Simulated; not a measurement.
Starting geometry of a relaxation: [cyclohexasilane]+ (intended: bonds 12 H–Si, 6 Si–Si), bond Si3-H11 stretched by 1.4 A; pre-relaxed with GFN2-xTB. The geometry shown is the pre-relaxed one.

```xyz
18

Si    -1.6055    -1.5598     0.3945
Si    -2.1674     0.6518    -0.2693
Si    -0.4199     1.5011    -1.6371
Si     1.5952     1.5826    -0.3809
Si     2.1664    -0.6267     0.2826
Si     0.4268    -1.5308     1.6243
H     -1.4277    -2.3834    -0.8076
H     -2.6920    -2.2006     1.1382
H     -3.4679     0.7159    -0.9392
H     -2.3098     1.4980     0.9214
H     -0.2284     0.5907    -2.7729
H     -0.7575     2.7939    -2.2355
H      2.6764     2.2360    -1.1213
H      1.3933     2.4141     0.8116
H      3.4659    -0.6772     0.9556
H      2.3259    -1.4548    -0.9189
H      0.2549    -0.6927     2.8169
H      0.7706    -2.8587     2.1373
```
Charge +1, spin multiplicity 2.

What does the optimisation end at, by PBE/def2-SVP, unrestricted as run?

After 26 energy evaluations the energy has fallen by 60.4 kJ/mol and the intended bonds are there. The end point (Cs): first-order saddle, 53i cm⁻¹. The lowest imaginary mode moves mainly H13, H9, H14, H10, H12. The symmetry of the start probably held the run here.
Followed downhill from there, the structure relaxes by a further 0.80 kJ/mol and now the bonds are those of the previous point (now against before: another conformation, H–Si–Si–H torsions 16/42/47° against 29/46/53°). The end point (C2): minimum.

Final geometry:
Bond lengths (Å): Si1–Si2 2.362, Si1–Si6 2.374, Si1–H7 1.503, Si1–H8 1.504, Si2–Si3 2.415, Si2–H9 1.512, Si2–H10 1.499, Si3–Si4 2.434, Si3–H11 1.501, Si3–H12 1.501, Si4–Si5 2.415, Si4–H13 1.501, Si4–H14 1.501, Si5–Si6 2.362, Si5–H15 1.512, Si5–H16 1.499, Si6–H17 1.503, Si6–H18 1.504; angles (°): Si2–Si1–Si6 112.0, Si2–Si1–H7 105.7, Si2–Si1–H8 108.2, Si6–Si1–H7 109.8, Si6–Si1–H8 109.4, H7–Si1–H8 111.6, Si1–Si2–Si3 102.5, Si1–Si2–H9 115.1, Si1–Si2–H10 117.0, Si3–Si2–H9 98.4, Si3–Si2–H10 110.6, H9–Si2–H10 111.1, Si2–Si3–Si4 93.9, Si2–Si3–H11 107.9, Si2–Si3–H12 121.4, Si4–Si3–H11 112.5, Si4–Si3–H12 108.6, H11–Si3–H12 111.4, Si3–Si4–Si5 93.8, Si3–Si4–H13 108.7, Si3–Si4–H14 112.5, Si5–Si4–H13 121.3, Si5–Si4–H14 107.9, H13–Si4–H14 111.5, Si4–Si5–Si6 102.5, Si4–Si5–H15 98.4, Si4–Si5–H16 110.6, Si6–Si5–H15 115.1, Si6–Si5–H16 117.0, H15–Si5–H16 111.1, Si1–Si6–Si5 112.1, Si1–Si6–H17 109.9, Si1–Si6–H18 109.4, Si5–Si6–H17 105.7, Si5–Si6–H18 108.2, H17–Si6–H18 111.6.

At the end point <S²> = 0.75. Bonds are judged by distance (1.2 times the sum of covalent radii, 1.32 for bridging hydrogen, 1.5 where pieces are held stiffly; atoms across a flat four-ring of two O, N, S or halogen bridges, and doubly bridged s-block atoms, are not joined).

The first relaxation and Hessian took very roughly 19 core-minutes.
